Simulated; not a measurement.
Stepwise reaction of `C[O][GeH]([OH])[OH]` with hydrogen fluoride, as a gas-phase model of exchange steps in deposition or etching. ΔE in kJ/mol.

Program: an electronic-structure code. Geometries: PBE0-D4/def2-TZVP. ΔE: electronic, gas phase. CCSD(T)/CBS is the MP2 limit (def2-TZVPP, def2-QZVPP) plus CCSD(T) − MP2 in def2-TZVPP, frozen cores. This one scheme is used for every species. DFT in def2-TZVPP. B3LYP here is the variant with VWN-RPA as its local correlation; programs differ in this. For Ge outer-core shells are correlated without core-valence functions, which leaves a few kJ/mol of doubt a bond. Scalar relativity is left out up to krypton. Each species was taken in one conformer, which may not be the lowest.

```json
{"step": "2", "reaction": "`C[O][GeH]([OH])[F]` + H–F → `C[O][GeH]([F])[F]` + H₂O", "PBE-D4": "-28.1", "B3LYP-D4": "-29.9", "ωB97M-V": "-29.4", "CCSD(T)/CBS": "-25.5"}
```

Q: Give the row of step 1, `C[O][GeH]([OH])[OH]` + H–F → `C[O][GeH]([OH])[F]` + H₂O. (Best estimate.)

A: the program gave:
```json
{"step": "1", "reaction": "`C[O][GeH]([OH])[OH]` + H–F → `C[O][GeH]([OH])[F]` + H₂O", "PBE-D4": "-33.6", "B3LYP-D4": "-35.7", "ωB97M-V": "-35.2", "CCSD(T)/CBS": "-30.5"}
```

Q: By hand: ΔE of the 2 steps together at CCSD(T)/CBS.

A: (-30.5) + (-25.5) = -56.0 kJ/mol, or -28.0 kJ/mol a step.

In ΔE each step is higher than the one before. All are downhill at CCSD(T)/CBS. PBE-D4 differs from CCSD(T)/CBS by -3.1 to -2.6 kJ/mol a step. Isolated molecules leave out the surface, adducts and barriers. Largest T1 diagnostic: 0.012.

Wall-clock times of runs on species here (2 to 11 atoms): CCSD(T)/def2-QZVPP single point (2 runs), 0.75 to 1.4 s each on 2 threads; PBE0-D4/def2-TZVP vibrational analysis (4 runs), 0.8 s to 3.4 min each on 2 to 4 threads. They ran on Arm Neoverse N1 or Arm Neoverse V1 (where recorded). Some hosts were shared, so the times are rough. The program was a development build.
